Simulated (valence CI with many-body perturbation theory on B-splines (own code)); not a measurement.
Level structure of Es LXXXV

Calculated by configuration interaction combined with many-body perturbation theory (CI+MBPT): five valence electrons over a frozen Dirac-Fock core [Ne], radial functions for each j: 11 s, 11 p, 10 d, 8 f, 5 g, 2 h, with the one-electron correlation potential Σ1 (screened to all orders), the two-electron term Σ2, the three-electron term Σ3, Breit, model QED; selected single and double excitations, second order for the rest, scaled by the run's own slope (own B-spline code, finite nucleus).

The last digits are not significant, and no measured levels were compared; by estimate large intervals hold to a few tenths of a per cent, small ones and those within an open d or f shell to about a per cent. Among the levels kept, up to 3500 cm⁻¹ of a level comes from second order outside the variational space, and about a tenth of that is noise between levels of different J, which matters for small intervals.

Levels 1 to 45 of 175, with energies above the lowest level, (3s^2 3p1/2^2 3p3/2) J=3/2. "Leading %" is the weight of the configuration and term that name the level; weights of strongly mixed levels are sums over their largest components and can fall short. In the jj column 3d3/2^4 stands for four electrons in 3d with j = 3/2. Lifetimes count E1, E2, E3, M1 and M2 decay at the calculated energies, and are blank where another channel may lead or the interval is too uncertain; long ones can be off by a factor of two.

```
No.  Configuration  Term    J  E (× 10³ cm⁻¹)  Leading %  Lifetime      g                      Leading jj
  1         3s²3p³   ²P°  3/2            0.00         49            1.314      3s^2 3p1/2^2 3p3/2 (100 %)
  2       3s²3p²3d    ²D  3/2          2707.5         43   38.4 ps  0.770      3s^2 3p1/2^2 3d3/2 (100 %)
  3       3s²3p²3d    ²D  5/2          5378.2         37    733 fs  1.178      3s^2 3p1/2^2 3d5/2 (100 %)
  4         3s²3p³   ⁴S°  3/2           12047         55   33.9 ps  1.444      3s^2 3p1/2 3p3/2^2 (100 %)
  5         3s²3p³   ²D°  5/2           12170        100   51.8 ps  1.172      3s^2 3p1/2 3p3/2^2 (100 %)
  6         3s²3p³   ²P°  1/2           12357         99   55.9 ps  0.627       3s^2 3p1/2 3p3/2^2 (99 %)
  7          3s3p⁴    ⁴P  5/2           14353         63    225 fs  1.424       3s 3p1/2^2 3p3/2^2 (92 %)
  8          3s3p⁴    ²P  3/2           14602         22    209 fs  1.089   3s^2 3p1/2 3p3/2 3d3/2 (58 %)
  9          3s3p⁴    ²S  1/2           14691         41    169 fs  1.521       3s 3p1/2^2 3p3/2^2 (62 %)
 10       3s²3p²3d    ⁴F  5/2           14705         47   31.1 ps  0.956   3s^2 3p1/2 3p3/2 3d3/2 (98 %)
 11       3s²3p²3d    ⁴D  1/2           14763         62   1.73 ps  0.627   3s^2 3p1/2 3p3/2 3d3/2 (84 %)
 12       3s²3p²3d    ⁴D  3/2           14785         24    200 fs  0.932   3s^2 3p1/2 3p3/2 3d3/2 (78 %)
 13       3s²3p²3d    ²G  7/2           14836         57    144 ps  0.991  3s^2 3p1/2 3p3/2 3d3/2 (100 %)
 14       3s²3p²3d    ²D  5/2           15225         37   22.5 fs  1.127   3s^2 3p1/2 3p3/2 3d3/2 (95 %)
 15       3s²3p²3d    ²P  1/2           15397         32   15.0 fs  1.662   3s^2 3p1/2 3p3/2 3d3/2 (79 %)
 16       3s²3p²3d    ²D  3/2           15449         23   9.98 fs  1.188   3s^2 3p1/2 3p3/2 3d3/2 (64 %)
 17        3s3p³3d   ⁴D°  5/2           17023         28   4.92 ps  1.220   3s 3p1/2^2 3p3/2 3d3/2 (97 %)
 18        3s3p³3d   ⁴D°  3/2           17042         29   1.05 ps  1.190   3s 3p1/2^2 3p3/2 3d3/2 (97 %)
 19        3s3p³3d   ⁴P°  1/2           17081         47   4.69 ps  2.234   3s 3p1/2^2 3p3/2 3d3/2 (99 %)
 20        3s3p³3d   ²F°  7/2           17157         27   5.32 ps  1.193   3s 3p1/2^2 3p3/2 3d3/2 (99 %)
 21       3s²3p²3d    ⁴D  7/2           17213         48   46.1 ps  1.291  3s^2 3p1/2 3p3/2 3d5/2 (100 %)
 22        3s3p³3d   ²D°  3/2           17333         20    171 fs  1.010   3s 3p1/2^2 3p3/2 3d3/2 (80 %)
 23       3s²3p²3d    ²G  9/2           17351         65    716 ps  1.162  3s^2 3p1/2 3p3/2 3d5/2 (100 %)
 24       3s²3p3d²   ⁴G°  5/2           17370         29    242 fs  0.801       3s^2 3p1/2 3d3/2^2 (58 %)
 25       3s²3p²3d    ²P  3/2           17377         48    858 fs  1.302   3s^2 3p1/2 3p3/2 3d5/2 (99 %)
 26       3s²3p²3d    ²F  5/2           17417         41   1.02 ps  1.089  3s^2 3p1/2 3p3/2 3d5/2 (100 %)
 27        3s3p³3d   ⁴D°  1/2           17491         37   69.8 fs  0.537   3s 3p1/2^2 3p3/2 3d3/2 (79 %)
 28       3s²3p²3d    ⁴P  5/2           17597         41    347 fs  1.284   3s^2 3p1/2 3p3/2 3d5/2 (98 %)
 29       3s²3p²3d    ²F  7/2           17643         69    423 fs  1.124   3s^2 3p1/2 3p3/2 3d5/2 (99 %)
 30       3s²3p3d²   ⁴G°  5/2           17681         20   20.4 fs  0.856   3s 3p1/2^2 3p3/2 3d3/2 (60 %)
 31       3s²3p²3d    ²D  3/2           17749         59    592 fs  0.927  3s^2 3p1/2 3p3/2 3d5/2 (100 %)
 32       3s²3p²3d    ²P  1/2           17779         54    455 fs  1.215   3s^2 3p1/2 3p3/2 3d5/2 (99 %)
 33       3s²3p3d²   ²P°  1/2           18148         39   15.7 fs  0.625       3s^2 3p1/2 3d3/2^2 (79 %)
 34       3s²3p3d²   ²D°  3/2           18215         33   10.1 fs  0.804       3s^2 3p1/2 3d3/2^2 (78 %)
 35        3s3p³3d   ⁴F°  9/2           19513         51   11.0 ps  1.314   3s 3p1/2^2 3p3/2 3d5/2 (99 %)
 36        3s3p³3d   ²D°  5/2           19726         29    245 fs  1.344   3s 3p1/2^2 3p3/2 3d5/2 (97 %)
 37        3s3p³3d   ⁴D°  7/2           19804         33    477 fs  1.259   3s 3p1/2^2 3p3/2 3d5/2 (95 %)
 38       3s3p²3d²    ⁴F  3/2           19821         44   5.87 ps  0.496       3s 3p1/2^2 3d3/2^2 (99 %)
 39        3s3p³3d   ²D°  3/2           19856         35    288 fs  1.102   3s 3p1/2^2 3p3/2 3d5/2 (93 %)
 40       3s3p²3d²    ⁴F  5/2           19944         22   4.88 ps  1.024       3s 3p1/2^2 3d3/2^2 (99 %)
 41        3s3p³3d   ²F°  7/2           19957         24   81.6 fs  1.155   3s 3p1/2^2 3p3/2 3d5/2 (78 %)
 42       3s²3p3d²   ⁴F°  5/2           20080         23    334 fs  1.090   3s^2 3p1/2 3d3/2 3d5/2 (61 %)
 43       3s²3p3d²   ⁴G°  7/2           20105         47    377 fs  1.016   3s^2 3p1/2 3d3/2 3d5/2 (93 %)
 44        3s3p³3d   ²P°  1/2           20116         42    580 fs  0.816   3s 3p1/2^2 3p3/2 3d5/2 (90 %)
 45        3s3p³3d   ²P°  3/2           20148         25    117 fs  1.341   3s 3p1/2^2 3p3/2 3d5/2 (77 %)
```

The ionisation energy to 3s²3p² ³P0 of the next ion comes out as 12109 eV (NIST: 12110 ± 200 eV (theoretical)). All 175 levels together are meant to be complete up to 33753 × 10³ cm⁻¹.

The run behind this took 2.5 min on one thread of Arm Neoverse V1. The host was shared with other jobs, which can slow a run.
